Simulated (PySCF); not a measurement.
Level of theory: PBE0-D3(BJ)/def2-TZVP // PBE0-D3(BJ)/def2-SVP (PySCF). Isolated molecules, 0 K electronic values unless said otherwise. One relaxed conformer stands for a flexible species; it need not be the lowest. Excitations are Tamm–Dancoff values on a coarser integration grid. The basis has no diffuse functions, so Rydberg states are missing or too high.

Reference species (SMILES): `Bc1ccc2cccccc1-2` (neutral, multiplicity 1).

| Item | Result |
|---|---|
| S1–T1 gap (TDA) | 0.44 eV |
| T1 excitation (TDA) | 2.22 eV |
| HOMO | -6.19 eV |

Changed species: `Bc1cc2cccccc-2c1`.

**Question.** Give the shifts of the S1–T1 gap (TDA), T1 excitation (TDA) and HOMO.

**Answer.** the S1–T1 gap (TDA) increases by 0.08 eV, to 0.52 eV; the T1 excitation (TDA) decreases by 0.64 eV, to 1.58 eV; the HOMO rises by 0.27 eV, to -5.92 eV.
